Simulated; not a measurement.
`[Cl][SnH3]` + `OC(F)(F)F` → `FC(F)(F)[O][SnH3]` + HCl at 700 K and 1 bar (ligand exchange at the Sn–Cl bond).

Computed with an electronic-structure code on PBE0-D4/def2-TZVP structures; ΔE is electronic, products minus reactants. CBS: MP2 limit from def2 TZ/QZ plus the TZ coupled-cluster correction, frozen cores. This one scheme is used for every species. def2 core potentials past Kr. For Sn outer-core shells are correlated without core-valence functions, which leaves a few kJ/mol of doubt a bond. Each species was taken in one conformer, which may not be the lowest.

```
            species  CCSD(T)/CBS energy (Eh)  H − E (kJ/mol)  S (J/(mol·K))
       `[Cl][SnH3]`               -675.62576            99.1          338.4
        `OC(F)(F)F`               -413.21409           127.1          364.8
`FC(F)(F)[O][SnH3]`               -628.44046           183.0          497.2
                HCl               -460.38127            38.4          211.8
```

H − E and S are ideal-gas, rigid-rotor, harmonic terms from PBE0-D4/def2-TZVP, for one conformer and one mirror image of each species. 1 Eh = 2625.50 kJ/mol, R = 8.31446 J/(mol·K).

**Question.** By hand: ΔE, ΔH, ΔS and ΔG.

**Answer.** ΔE = (-628.44046) + (-460.38127) − (-675.62576) − (-413.21409) = 0.01812 Eh = 47.6 kJ/mol. Δ(H − E) = 183.0 + 38.4 − 99.1 − 127.1 = -4.8, so ΔH = 42.8 kJ/mol. ΔS = 497.2 + 211.8 − 338.4 − 364.8 = 5.8 J/(mol·K). ΔG = 42.8 − 700 × (5.8)/1000 = 38.7 kJ/mol.

**Question.** By hand: the equilibrium constant, and the temperature at which ΔG would vanish if ΔH and ΔS stayed fixed.

**Answer.** log₁₀ K = −ΔG/(RT ln 10) = -2.9. ΔG = 0 at ΔH/ΔS = 7379 K, far beyond where these terms or the molecules hold.

The number of gas molecules stays the same, so ΔS is small and ΔH decides. A doubt of 5 kJ/mol in ΔE shifts log₁₀ K by 0.4 here. Other conformers and mirror images would add mixing entropy, several J/(mol·K) or more a flexible species. Modes under 60 cm⁻¹, often nearly free rotors, make the harmonic entropy too high. These are equilibria of isolated gas molecules and say nothing of rates. Largest T1 diagnostic: 0.013 (customary marks: 0.02 for closed shells, 0.045 for open ones).

Wall-clock times of runs on species here (2 to 9 atoms): PBE0-D4/def2-TZVP relaxation (4 runs), 0.65 to 47 s each; PBE0-D4/def2-TZVP vibrational analysis (4 runs), 1.5 s to 2.8 min each. They ran on 2 to 4 threads of Arm Neoverse V1 (where recorded). Some hosts were shared, so the times are rough. The program was a development build.
